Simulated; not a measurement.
Effect of the nuclear size on neutral astatine, [Hg] 6p5. Method: Dirac Kohn-Sham, BLYP, spin-unpolarised, spherical densities, finite nucleus; open shells fill j = l - 1/2 first; Fermi nuclear charge, rms radius 5.5391 fm; computed with a radial shooting solver on a logarithmic mesh with Libxc functionals. The rms radius is varied about that value; shifts are against it.

rms radius (fm)	total energy shift (eV)	density at nucleus (e/bohr^3)	1s1/2 shift (meV)	2s1/2 shift (meV)	5s1/2 shift (meV)	6s1/2 shift (meV)	6p1/2 shift (meV)	6p3/2 shift (meV)
4.7858	-44.9	3.755e+06	-17700	-2780	-36.7	-5.14	0.199	0.392
5.0461	-29.8	3.662e+06	-11800	-1840	-24.3	-3.41	0.132	0.260
5.5391	0	3.505e+06	0.000	0.000	0.000	0.000	0.000	0.000
5.8991	22.7	3.402e+06	8950	1400	18.5	2.59	-0.100	-0.198
6.6137	69.8	3.223e+06	27600	4320	57.0	7.99	-0.307	-0.610

Slopes of the eigenvalues against <r^2> in GHz/fm^2, as finite differences over the two radii next to the reference (eigenvalue slopes, not the field-shift constants of lines): 1s1/2 536000, 2s1/2 84000, 5s1/2 1110, 6s1/2 156, 6p1/2 -6.00, 6p3/2 -11.9.

Run times: 5 timed runs behind this took 0.14 to 0.15 s of wall time each (median 0.14 s), on one thread (processor not recorded).
